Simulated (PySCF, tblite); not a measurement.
Isomers of [C6H11F3P]+ (charge +1), one GFN2-xTB conformer each. Single-point energies are computed at PBE0/pcSseg-1 (PySCF, gas phase, no added dispersion term), electronic only.

```
                     SMILES  GFN2-xTB relative energy (kcal/mol)
    C[P@H+](CC(F)(F)F)C1CC1                                  1.8
CC[P@@H+]1CC[C@@H]1C(F)(F)F                                  0.0
     CCC[P@H+](C)C(F)=C(F)F                                 20.5
```

Conformers: `[CH3:1][P@H+:2]([CH2:3][C:4]([F:5])([F:6])[F:7])[CH:8]1[CH2:9][CH2:10]1` (charge +1) with C1–P2–C3–C4 56°, C1–P2–C8–C9 -90°; `[CH3:1][CH2:2][P@@H+:3]1[CH2:4][CH2:5][C@@H:6]1[C:7]([F:8])([F:9])[F:10]` (charge +1) with C1–C2–P3–C4 176°, C2–P3–C4–C5 -136°, P3–C4–C5–C6 15°, C4–C5–C6–C7 96°, C2–P3–C6–C5 138°; `[CH3:1][CH2:2][CH2:3][P@H+:4]([CH3:5])[C:6]([F:7])=[C:8]([F:9])[F:10]` (charge +1) with C1–C2–C3–P4 -54°, C2–C3–P4–C5 -55°, C3–P4–C6–F7 62°.

Problem. What does PBE0/pcSseg-1 give for the same structures?

Solution. 
```tsv
SMILES	PBE0/pcSseg-1 E (Eh)	PBE0/pcSseg-1 (kcal/mol)	GFN2-xTB (kcal/mol)	point group
CC[P@@H+]1CC[C@@H]1C(F)(F)F	-875.13316	0.0	0.0	C1
C[P@H+](CC(F)(F)F)C1CC1	-875.13014	1.9	1.8	C1
CCC[P@H+](C)C(F)=C(F)F	-875.08735	28.7	20.5	C1
```

Both levels put the same isomer lowest; measured from each level's own lowest isomer, the values differ by up to 8.2 kcal/mol (CCC[P@H+](C)C(F)=C(F)F: 20.5 against 28.7). As drawn, the lowest has a four-membered ring, which the highest lacks. Neighbours under 5.0 kcal/mol apart (CC[P@@H+]1CC[C@@H]1C(F)(F)F and C[P@H+](CC(F)(F)F)C1CC1) can change places with a better method, another conformer or zero-point energy.

Problem. Which frontier levels and rotational constants go with these structures?

Solution. 
| SMILES | HOMO (eV, PBE0/pcSseg-1) | LUMO (eV) | A, B, C (MHz) |
| --- | --- | --- | --- |
| CC[P@@H+]1CC[C@@H]1C(F)(F)F | -14.16 | -5.22 | 1485, 1064, 750.0 |
| C[P@H+](CC(F)(F)F)C1CC1 | -13.55 | -4.07 | 2314, 616.2, 551.5 |
| CCC[P@H+](C)C(F)=C(F)F | -12.27 | -5.06 | 1940, 581.3, 539.9 |

Problem. What happens when harmonic zero-point energies from GFN2-xTB frequencies are added?

Solution. 
```tsv
SMILES	ZPE (kcal/mol)	electronic (kcal/mol)	with ZPE (kcal/mol)
CC[P@@H+]1CC[C@@H]1C(F)(F)F	100.1	0.0	0.0
C[P@H+](CC(F)(F)F)C1CC1	98.8	1.9	0.6
CCC[P@H+](C)C(F)=C(F)F	98.7	28.7	27.4
```

The zero-point energies span 1.4 kcal/mol. The order is unchanged.

Problem. As an exercise, what shares would exp(−E/RT) give at 2000 K from these electronic energies alone (no entropy, no degeneracies)?

Solution. RT = 3.974 kcal/mol: CC[P@@H+]1CC[C@@H]1C(F)(F)F 61.7 %, C[P@H+](CC(F)(F)F)C1CC1 38.3 %, CCC[P@H+](C)C(F)=C(F)F under 0.1 %.

Wall-clock times with 21 atoms in the input, where recorded: PBE0/pcSseg-1 NMR shielding in PySCF (3 runs), 42 s to 2.4 min each. They ran on one thread of Intel Xeon 6975P-C (where recorded). Each time covers all that its run computed. Some hosts were shared with other jobs, which can slow a run.
